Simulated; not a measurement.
Species: the fermium ion Fm6+. Configuration: [Rn] 5f7 7p1 (not the ground configuration).

Method: scalar-relativistic Kohn-Sham, r2SCAN, spin-polarised, spherical densities, finite nucleus; open shells are filled with parallel spins first (spin-orbit coupling, left out, can overturn this in heavy ions); meta-GGA in the generalised Kohn-Sham scheme; Fermi nuclear charge, rms radius 5.89 fm (estimated from 0.836 A^(1/3) + 0.57 fm); computed with a radial shooting solver on a logarithmic mesh with Libxc functionals.

Energy parts (eV):
part                       energy
total                  -943885.91
kinetic                1153454.36
electron-nucleus      -2420185.56
Hartree                 337722.61
exchange-correlation    -14877.32

Orbitals (lengths in bohr, moments of r in powers of bohr):
orbital  occ.  eigenvalue (eV)       <r^4>      <r^2>
1s up       1        -142811.9   1.240e-07  0.0002050
1s down     1        -142811.8   1.240e-07  0.0002050
2s up       1        -27718.57  0.00001624   0.003026
2s down     1        -27718.56  0.00001624   0.003026
2p up       3        -22297.94  0.00001627   0.002845
2p down     3        -22297.91  0.00001626   0.002845
3s up       1        -7274.562   0.0005702    0.01941
3s down     1        -7272.748   0.0005699    0.01940
3p up       3        -5794.066   0.0007311    0.02160
3p down     3        -5792.122   0.0007308    0.02160
3d up       5        -4667.966   0.0005734    0.01816
3d down     5        -4666.469   0.0005731    0.01815
4s up       1        -2024.042     0.01102    0.08792
4s down     1        -2023.223     0.01103    0.08798
4p up       3        -1540.564     0.01602     0.1051
4p down     3        -1540.073     0.01602     0.1051
4d up       5        -1109.401     0.01974     0.1137
4d down     5        -1108.741     0.01970     0.1137
4f up       7        -674.5981     0.02009     0.1077
4f down     7        -673.1081     0.01999     0.1076
5s up       1        -545.6749      0.1806     0.3605
5s down     1        -540.7512      0.1777     0.3574
5p up       3        -391.3228      0.3001     0.4611
5p down     3        -384.7071      0.2961     0.4574
5d up       5        -242.0312      0.5426     0.6069
5d down     5        -234.4252      0.5443     0.6053
5f up       7        -101.4657       1.745      1.020
5f down     0         -94.1323       1.920      1.058
6s up       1        -151.4602       3.210      1.522
6s down     1        -146.3511       3.458      1.576
6p up       3        -108.0987       6.439      2.141
6p down     3        -104.8623       6.822      2.209
7p up       1         -47.3656       101.8      8.750

The highest occupied level is 7p up at -47.366 eV. The configuration is held as typed, so some empty levels lie below it. The density falls to 0.001 e/bohr^3 at r = 3.89 bohr. Summed over all electrons, <r^2> = 45.40 bohr^2, which gives a Langevin (diamagnetic) susceptibility term of -36 x 10^-6 cm^3/mol. The spin density at the nucleus is -7.1 e/bohr^3 (1s -1.1, 2s -3.6, 3s -73.0, 4s 95.0, 5s -253.1, 6s 228.7). Spin moment in Bohr magnetons: 8.

The run behind this took 0.23 s (wall time) on one thread (processor not recorded).
